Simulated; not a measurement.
Reactions of C₂H₈O₃Si₂ (`C=C[SiH](O)O[SiH2]O`).

Calculated with an electronic-structure code (gas phase, PBE0-D4/def2-TZVP geometries, no zero-point term in ΔE). CBS: MP2 limit from def2 TZ/QZ plus the TZ coupled-cluster correction, frozen cores. This one scheme is used for every species, atoms too. Double bonds are as drawn, so ΔE can hold a change between cis and trans. Functionals use def2-TZVPP. Open shells (•) are unrestricted, without spin–orbit coupling. Spin–orbit coupling would lower the free atoms: a little for C, O, Si. Elements past krypton have def2 core potentials. Bonds to I are less sure, by a few kJ/mol each and by 10 to 20 or more in all where they break to atoms, as the def2 sets lack core-valence functions. Each species was taken in one conformer, which may not be the lowest.

```tsv
reaction	CCSD(T)/CBS(def2) (kJ/mol)
`C=C[SiH](O)O[SiH2]O` + HI → `C=C[SiH](O)I` + `O[SiH2]O`	?
`C=C[SiH](O)O[SiH2]O` → `[O][SiH2]O`• + `C=C[SiH]O`•	?
`C=C[SiH](O)O[SiH2]O` → `C=C[SiH](O)[SiH](O)O`	152
`C=C[SiH](O)O[SiH2]O` + `O[SiH2]S` → `C=C[SiH](O)S[SiH2]O` + `O[SiH2]O`	51
`C=C[SiH](O)O[SiH2]O` + `O[SiH](O)[Si](F)(Cl)Cl` → `C=C[SiH](O)[SiH](O)O` + `O[SiH2]O[Si](F)(Cl)Cl`	4
`C=C[SiH](O)O[SiH2]O` + `CN[SiH2]F` → `CN([SiH2]O)[SiH2]F` + `C=C[SiH](O)O`	57
`C=C[SiH](O)O[SiH2]O` + `CO/C(F)=C/F` → `CO[SiH](O)O[SiH2]O` + `C=C/C(F)=C\F`	?
`C=C[SiH](O)O[SiH2]O` → 2 C• + 8 H• + 3 O• + 2 Si•	6037
`C=C[SiH](O)O[SiH2]O` + `CCOC(F)(F)F` → `C[SiH](O)O[SiH2]O` + `C=CCOC(F)(F)F`	-1
`C=C[SiH](O)O[SiH2]O` + CH₄ → `C[SiH](O)O[SiH2]O` + `C=C`	6
```

Q: Fill in the missing values. (Estimate.)

A: the program gave: `C=C[SiH](O)O[SiH2]O` + HI → `C=C[SiH](O)I` + `O[SiH2]O`: +33.6 kJ/mol; `C=C[SiH](O)O[SiH2]O` → `[O][SiH2]O`• + `C=C[SiH]O`•: +602.5 kJ/mol; `C=C[SiH](O)O[SiH2]O` + `CO/C(F)=C/F` → `CO[SiH](O)O[SiH2]O` + `C=C/C(F)=C\F`: -161.4 kJ/mol.

Largest T1 diagnostic: 0.027, for `C=C[SiH]O`•, so its coupled-cluster energy is less sure.

Wall-clock times of runs on species here (2 to 15 atoms): PBE0-D4/def2-TZVPP single point (22 runs), 0.25 to 8.5 s each on 2 to 4 threads, plus one NVIDIA H100 GPU for 10 of the runs; PBE0-D4/def2-TZVP vibrational analysis (13 runs), 1.7 s to 3.2 min each on 2 to 4 threads, plus one NVIDIA H100 GPU for 2 of the runs. They ran on various AMD EPYC, Arm Neoverse and Intel Xeon processors (where recorded). Some hosts and some GPUs were shared, and the program was a development build.
